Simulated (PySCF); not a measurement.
**AsAsAsSb tetrahedron: computed shieldings and shifts**

AsAsAsSb tetrahedron, As3Sb, point group C3v.

Bonds: As1-As2 2.439 Å, As1-As3 2.439 Å, As1-Sb4 2.626 Å, As2-As3 2.444 Å, As2-Sb4 2.625 Å, As3-Sb4 2.625 Å.

GIAO calculations in PySCF on the PBE0-D3(BJ)/def2-SVP structure: isolated species, scalar relativity only through the core potential, equivalent atoms averaged; basis pcSseg-1 (def2-TZVP on Sb).

Question: Give the isotropic shieldings (ppm) with B3LYP, PBE0.

Answer: 
| atoms | environment | B3LYP | PBE0 |
| --- | --- | --- | --- |
| As1/As2/As3 | arsenic bonded to 2 As, Sb | 2308 | 2390 |
| HOMO–LUMO gap (eV) | – | 4.91 | 5.32 |

Question: And the chemical shifts, against references computed in the same way?

Answer: 
| atoms | nucleus, reference | B3LYP | PBE0 |
| --- | --- | --- | --- |
| As1/As2/As3 | ⁷⁵As, AsH3 | -444 | -479 |

Question: Which part of the shielding of As1/As2/As3 depends on the functional?

Answer: Diamagnetic: B3LYP 2874, PBE0 2873 ppm; paramagnetic: B3LYP -567, PBE0 -484 ppm. The diamagnetic part, set mainly by inner electrons, hardly moves; the paramagnetic part goes with low-lying magnetically allowed excitations and carries the spread.

Sb is described by an effective core potential, so it has no shielding of its own here; spin–orbit effects on the atoms bonded to it, which can be large, are absent, and the values of these neighbours are rough. Relativistic effects, spin–orbit coupling among them, are left out; they matter for As and for the light atoms bonded to it.

Wall-clock times with 4 atoms in the input: B3LYP/pcSseg-1 Sb:def2-TZVP NMR shielding, 25 s; PBE0/pcSseg-1 Sb:def2-TZVP NMR shielding, 30 s. They ran on one thread of Arm Neoverse V1. This isn't a like-for-like benchmark. The hosts were shared with other jobs, which can slow a run.
